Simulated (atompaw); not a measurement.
**iodine: PAW (atompaw) pseudisation with PBE, scalar-relativistic reference atom.**

```
Element                 : I (Z = 53)
Generator               : atompaw 4.2.0.5
Type                    : PAW
Functional              : PBE
Relativity              : scalar-relativistic
Frozen core             : [Kr]
Valence charge          : 17
Reference configuration : 4d10 5s2 5p5
Partial waves           : 5s (bound): rc 2.25 bohr; 5s channel at 1.5 Ry: rc 2.25 bohr; 5p (bound): rc 2.25 bohr; 5p channel at 1.35 Ry: rc 2.25 bohr; 4d (bound): rc 1.05 bohr; 4d channel at -0.85 Ry: rc 1.05 bohr
Local potential         : bessel scheme, radius 2.10 bohr
Core correction         : smooth core density matched at 1.25 bohr
Augmentation charge     : sinc compensation charge, radius 2.05 bohr; PAW radius 2.25 bohr; waves and projectors: custom polynom gramschmidtortho
```

All-electron outer shells of the reference configuration (PBE, scalar-relativistic, ld1.x):

```json
{"shell": "4s", "level (eV)": "-180.60", "outermost node (bohr)": "0.37", "outermost maximum (bohr)": "0.68"}
{"shell": "4p", "level (eV)": "-127.57", "outermost node (bohr)": "0.37", "outermost maximum (bohr)": "0.72"}
{"shell": "4d", "level (eV)": "-50.28", "outermost node (bohr)": "0.35", "outermost maximum (bohr)": "0.78"}
{"shell": "5s", "level (eV)": "-17.41", "outermost node (bohr)": "0.88", "outermost maximum (bohr)": "1.70"}
{"shell": "5p", "level (eV)": "-7.09", "outermost node (bohr)": "0.96", "outermost maximum (bohr)": "2.02"}
```

Calculated quality:

```
Cutoffs needed                                           : 140 Ry and 230 Ry (the cutoffs (Ry, on a coarse ladder) from which the occupation-weighted sum of valence levels, in a spherical-Bessel basis at the reference potential, stays within 10 and 1 mRy of its value at 400 Ry)
Ghost test                                               : no extra level below or beside the all-electron valence levels (s, p, d, f tested) (spherical-Bessel basis up to 400 Ry, 20 bohr box)
Lowest eigenvalue of the overlap operator                : 0.17 (s channel)
Overlap eigenvalues printed by atompaw (projector basis) : 0.00672, 0.0122, 0.445, 0.944, 2.11, 4.42
Share of each valence orbital outside the PAW sphere     : 5s 29 %, 5p 53 %, 4d 0 %
```

Generation and tests took about 2.6 s on one core of a shared server CPU.
